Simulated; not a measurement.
Strength of the Si–Si bond: Si4H10 → 2 SiH3(SiH2)

Species: Si4H10 (tetrasilane) `[SiH3][SiH2][SiH2][SiH3]`, singlet; SiH3(SiH2), doublet. 

Shapes, held fixed at every level: PBE0-D4/def2-TZVP. Flexible molecules stand in one conformer, not always the lowest. Programs: an electronic-structure code. The zero-point and thermal change to 298 K, harmonic and unscaled (PBE0-D4/def2-TZVP), is -10.2 kJ/mol.

```csv
level,kind,ΔH(298 K) (kJ/mol),less CCSD(T)/CBS estimate,core time (sum over the molecules)
MP2/def2-SVP,perturbation theory,+290.8,-21.2,–
HF/def2-SVP,Hartree–Fock,+212.2,-99.8,–
SPW92/def2-TZVPP,LDA,+335.3,+23.3,9.9 s
PBE-D4/def2-TZVPP,GGA,+298.2,-13.8,20 s
r2SCAN-D4/def2-TZVPP,meta-GGA,+284.6,-27.4,40 s
B3LYP-D4/def2-TZVPP,global hybrid,+294.5,-17.5,39 s
BHLYP-D4/def2-TZVPP,global hybrid,+297.1,-14.9,27 s
CCSD(T)/CBS estimate,coupled cluster or CI,+312.0,0.0,44 min
```

The highest level, CCSD(T)/CBS estimate, gives ΔH(298 K) = +312.0 kJ/mol; the levels span +212.2 to +335.3. The column of differences is taken from that level and isn't an error. Hartree–Fock misses the correlation of the pair that is broken and comes out low. No measured value is set beside it here. Open shells run unrestricted. The CBS estimate extrapolates MP2 from def2-TZVPP and def2-QZVPP and adds CCSD(T) − MP2 in the triple-zeta set, cores frozen. Core time is wall time times threads, on shared x86 and Arm servers, and rough.

Time and hardware: 14 of the runs behind this (inputs of 7 to 14 atoms) took 1.6 s to 3.4 min of wall time each (median 4.5 s), on 2 to 4 threads of Arm Neoverse V2 (where recorded). Among them: CCSD(T)/def2-SVP single point (2 runs), 1.9 to 4 s each; PBE0-D4/def2-TZVP vibrational analysis (2 runs), 85 s to 3.4 min each. The times give a sense of scale, and aren't a controlled comparison. Some hosts were shared, and the program was a development build.
